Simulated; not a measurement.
The numbers below are computed, except where a source is named.
Problem. All-electron atom: Rn XXXIII in [Kr] 4d10 4f8 (the NIST ground configuration). Level of theory: Dirac Kohn-Sham, BLYP, spin-unpolarised, spherical densities, finite nucleus; open shells fill j = l - 1/2 first; Fermi nuclear charge, rms radius 5.6915 fm (a radial shooting solver on a logarithmic mesh with Libxc functionals). Some entries of the table are withheld. Estimate them.

orbital  occ.  eigenvalue (eV)  <1/r> (bohr^-1)
1s1/2       2        -99469.52            109.2
2s1/2       2        -18993.98            27.24
2p1/2       2        -18328.15            27.21
2p3/2       4        -15575.78            21.09
3s1/2       2              (1)            9.995
3p1/2       2              (2)            9.909
3p3/2       4              (3)            8.303
3d3/2       4        -4047.523            8.200
3d5/2       6        -3916.253            7.855
4s1/2       2        -2060.755            4.408
4p1/2       2        -1926.017            4.314
4p3/2       4        -1754.620            3.771
4d3/2       4        -1536.202              (4)
4d5/2       6        -1502.551              (5)
4f5/2       6        -1223.317              (6)
4f7/2       2        -1214.217              (7)

Solution. 
(1) 3s1/2 eigenvalue (eV): -5471.472
(2) 3p1/2 eigenvalue (eV): -5168.157
(3) 3p3/2 eigenvalue (eV): -4542.114
(4) 4d3/2 <1/r> (bohr^-1): 3.618
(5) 4d5/2 <1/r> (bohr^-1): 3.502
(6) 4f5/2 <1/r> (bohr^-1): 3.279
(7) 4f7/2 <1/r> (bohr^-1): 3.237

Run time: the calculation behind this took 0.1 s of wall time on one thread (processor not recorded).
